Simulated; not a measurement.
The gradient vanishes at this geometry of Al2H2, here in pieces AlH + AlH (point group C2v).

```xyz
4

Al    -0.7968     0.0000    -1.5592
Al    -0.7968     0.0000     1.5592
H      0.7968     0.0000    -2.0605
H      0.7968     0.0000     2.0605
```
Charge 0, spin multiplicity 1.

Problem. Minimum or saddle, according to PBE-D3(BJ)/def2-TZVP, restricted as run?

Solution. Saddle of order 2, 381i, 227i cm⁻¹. Vibrational wavenumbers (cm⁻¹): 381i, 227i, 135, 326, 1591, 1617. The lowest imaginary mode moves mainly H4, H3. Stepping along it and relaxing lowers the energy by 16.3 kcal/mol: the atoms rearrange to a network that is a trans-bent chain H–Al–Al–H, SMILES [AlH][AlH], and the point group is then C2h (minimum). The finite-difference Hessian keeps the D3 coordination weights fixed. Another start of this set ends 18.0 kcal/mol lower than the final point (three-dimensional, 5 bonds (2 Al with 3 neighbours, 2 H with 2 neighbours); C2v).
